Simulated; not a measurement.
`C[Si](N)(F)Cl` + HBr → `C[Si](F)(Cl)Br` + NH₃ at 500 K and 1 bar (ligand exchange at the Si–N bond).

Gas-phase electronic energies from the program, PBE0-D4/def2-TZVP geometries. CBS: MP2 limit from def2 TZ/QZ plus the TZ coupled-cluster correction, frozen cores. This one scheme is used for every species. For Br outer-core shells are correlated without core-valence functions, which leaves a few kJ/mol of doubt a bond. Scalar relativity is left out up to krypton. Each species was taken in one conformer, which may not be the lowest.

```json
{"species": "`C[Si](N)(F)Cl`", "CCSD(T)/CBS energy (Eh)": "-944.59780", "H − E (kJ/mol)": "227.4", "S (J/(mol·K))": "419.7"}
{"species": "HBr", "CCSD(T)/CBS energy (Eh)": "-2573.91920", "H − E (kJ/mol)": "30.5", "S (J/(mol·K))": "213.7"}
{"species": "`C[Si](F)(Cl)Br`", "CCSD(T)/CBS energy (Eh)": "-3462.01883", "H − E (kJ/mol)": "157.6", "S (J/(mol·K))": "418.1"}
{"species": "NH₃", "CCSD(T)/CBS energy (Eh)": "-56.50880", "H − E (kJ/mol)": "108.2", "S (J/(mol·K))": "211.8"}
```

H − E and S are ideal-gas, rigid-rotor, harmonic terms from PBE0-D4/def2-TZVP, for one conformer and one mirror image of each species. 1 Eh = 2625.50 kJ/mol, R = 8.31446 J/(mol·K).

Problem. By hand: ΔE, ΔH, ΔS and ΔG.

Solution. ΔE = (-3462.01883) + (-56.50880) − (-944.59780) − (-2573.91920) = -0.01063 Eh = -27.9 kJ/mol. Δ(H − E) = 157.6 + 108.2 − 227.4 − 30.5 = 7.9, so ΔH = -20.0 kJ/mol. ΔS = 418.1 + 211.8 − 419.7 − 213.7 = -3.5 J/(mol·K). ΔG = -20.0 − 500 × (-3.5)/1000 = -18.2 kJ/mol.

Problem. By hand: the equilibrium constant, and the temperature at which ΔG would vanish if ΔH and ΔS stayed fixed.

Solution. log₁₀ K = −ΔG/(RT ln 10) = 1.9. ΔG = 0 at ΔH/ΔS = 5714 K, far beyond where these terms or the molecules hold.

The number of gas molecules stays the same, so ΔS is small and ΔH decides. A doubt of 5 kJ/mol in ΔE shifts log₁₀ K by 0.5 here. Other conformers and mirror images would add mixing entropy, several J/(mol·K) or more a flexible species. These are equilibria of isolated gas molecules and say nothing of rates. Largest T1 diagnostic: 0.010 (customary marks: 0.02 for closed shells, 0.045 for open ones).

Wall times of runs on species here (2 to 10 atoms): PBE0-D4/def2-TZVP relaxation (4 runs), 2.4 to 48 s each; PBE0-D4/def2-TZVP vibrational analysis (4 runs), 3.5 s to 3.4 min each. They ran on 2 to 4 threads of AMD EPYC 7R13 (where recorded). Some hosts were shared, so the times are rough. The program was a development build.
